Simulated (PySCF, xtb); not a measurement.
Si(F)2(Me)(SH) (CH4F2SSi), SMILES C[Si](F)(F)S. The values are those of a single conformer.

Harmonic wavenumbers (cm⁻¹) from xtb with GFN2-xTB at its own minimum, in rising order: 48, 80, 138, 162, 191, 231, 248, 498, 719, 750, 810, 834, 872, 897, 1380, 1458, 1461, 2449, 3040, 3042, 3047.

Task: What does PBE-D3(BJ)/def2-SVP run with PySCF give at its own minimum? (The exact figures need the calculation; the answer reports its results.)

Result: 109, 136, 176, 192, 229, 278, 310, 492, 673, 731, 758, 778, 872, 941, 1229, 1374, 1377, 2614, 2985, 3086, 3096. Paired by order, the mean absolute difference is 56 cm⁻¹ and the zero-point energies are 32.0 and 32.1 kcal/mol.
